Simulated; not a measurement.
Rf V, 100 electrons, occupied as [Rn] 5f14.

All-electron calculation, scalar-relativistic Kohn-Sham, PBEsol, spin-polarised, spherical densities, finite nucleus; Fermi nuclear charge, rms radius 5.95 fm (estimated from 0.836 A^(1/3) + 0.57 fm). Program: a radial shooting solver on a logarithmic mesh with Libxc functionals.

Energy parts (hartree):
part                       energy
total                 -38449.3986
kinetic                48081.7831
electron-nucleus      -99834.4157
Hartree                13886.1378
exchange-correlation    -582.9039

Orbitals (lengths in bohr, moments of r in powers of bohr; <r^-3> diverges for s and p1/2):
\begin{tabular}{lrrr}
orbital & occ. & eigenvalue (hartree) & <r^-3> \\ \hline
1s & 2 & -5793.003 & - \\
2s & 2 & -1139.556 & - \\
2p & 6 & -898.4472 & 81630 \\
3s & 2 & -299.6703 & - \\
3p & 6 & -234.5124 & 20800 \\
3d & 10 & -188.4541 & 2028 \\
4s & 2 & -82.68557 & - \\
4p & 6 & -61.51962 & 5828 \\
4d & 10 & -43.96855 & 529.7 \\
4f & 14 & -26.67988 & 123.3 \\
5s & 2 & -20.67254 & - \\
5p & 6 & -13.79014 & 1560 \\
5d & 10 & -7.65593 & 120.6 \\
6s & 2 & -4.26642 & - \\
6p & 6 & -2.63127 & 252.5 \\
5f & 14 & -2.06953 & 16.52 \\
6d & 0 & -1.32165 & 11.17 \\
7s & 0 & -1.31793 & - \\
\end{tabular}

The highest occupied level is 5f at -56.315 eV. The density falls to 0.001 e/bohr^3 at r = 3.04 bohr.

Time and hardware: the run behind this took 0.4 s on one thread (processor not recorded).
